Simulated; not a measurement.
Q: Charge is removed step by step from the 2p down level of the vanadium ion V2+, starting from [He] 2s2 2p(up 3, down 3) 3s2 3p6 3d3. Calculated with a radial shooting solver on a logarithmic mesh with Libxc functionals: scalar-relativistic Kohn-Sham, BLYP, spin-polarised, spherical densities, point nucleus; open shells are filled with parallel spins first. At the starting occupation the eigenvalue is -519.06 eV. Estimate the energy to remove one whole electron from this level, the eigenvalue at the end, and how far E(n) bends from a straight line.

A: Delta-SCF 544.62 eV; final eigenvalue -571.11 eV; the deviation from the straight line is -6.509 eV at 0.5 electron removed, the largest on the grid computed. Slater's transition state (half an electron removed) gives 544.63 eV. Integrating minus the eigenvalue over the occupation (Janak's theorem) gives 544.78 eV. In this scalar-relativistic scheme the density is built from large components alone, so the theorem holds only approximately. The mean slope of the eigenvalue, de/dn, is 52.1 eV per electron.

Timing: 9 timed runs behind this took 0.11 s of wall time each, on one thread (processor not recorded).
